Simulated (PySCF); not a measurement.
# A computed series M(HCS2)3

Computed with PySCF 2.14.0, r2SCAN, def2-SVP on the ligands, density fitting, scalar-relativistic core potentials, no spin-orbit coupling, vacuum. Each member is relaxed from one template within its symmetry. Distances are means of the shortest metal–ligand contacts, charges and spins Mulliken's; removal energies are rigid, with the ligand's formal charge and no counterpoise, so too large; for an anion taken off a cation in vacuum most of it is the attraction of opposite charges, and multiply charged cations can part far more cheaply with an electron moved from ligand to metal. lcecp potentials hold a fixed number of 4f electrons in the core, out of states, spins and gaps.

Q: Order these by the M–HCS2 distance, lowest first.
A. Nd, lcecp-1-SVP with ECP49
B. Eu, lcecp-1-SVP with ECP52
C. Ce, lcecp-1-SVP with ECP47
D. La, lcecp-1-SVP with ECP46

A: B (2.833), A (2.866), C (2.925), D (2.946).

Q: What else do they give?

A: 
```csv
metal,basis on the metal,point group,M–HCS2 (Å),charge on M (e),removal of one HCS2 (eV),unstable modes (below −25 cm⁻¹)
La,lcecp-1-SVP with ECP46,D3h,2.946,1.17,7.69,not given
Ce,lcecp-1-SVP with ECP47,D3h,2.925,1.19,7.73,not given
Nd,lcecp-1-SVP with ECP49,D3,2.866,1.16,7.78,not given
Eu,lcecp-1-SVP with ECP52,D3,2.833,1.16,7.88,not given
```

From La to Eu the M–HCS2 distance shrinks by 0.11 Å, the lanthanide contraction, and the energy to remove one HCS2 rises by 0.19 eV.

One start shape was tried for each, so a minimum needn't be the lowest isomer.

Time and hardware: 12 timed runs behind this (inputs of 13 atoms) needed 4.5 s to 6 min of wall time each (median 2 min), on 4 threads of various Arm Neoverse and Intel Xeon processors. The hosts were shared, so the times are rough.
